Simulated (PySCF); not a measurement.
B(Cl)2(Me)(OH2) (CH5BCl2O), SMILES CB(Cl)Cl.O (of its parts, which are bonded in the computed structure), neutral, multiplicity 1.

Geometry: B3LYP-D3(BJ)/def2-SVP. The structure was generated by enumeration; whether it is a known compound was not checked.

Computed with r2SCAN/def2-TZVP (PySCF).

The molecule is in vacuum.

Question: Estimate the frontier levels, gap, dipole moment and polarisability. (The exact figures need the calculation; the answer reports its results.)

Answer: 
The highest occupied level comes out as -7.27 eV and the lowest empty level is -0.44 eV. The orbital gap is 6.83 eV and the dipole moment is 0.782 e·Å. The quadrupole, principal values (traceless, Buckingham form, about the centre of nuclear charge) is -5.51, -5.16, 10.67 D·Å. The mean static polarisability comes out as 58.5 bohr³ (8.66 Å³) and the polarisability, principal values comes out as 53.8, 57.1, 64.6 bohr³.
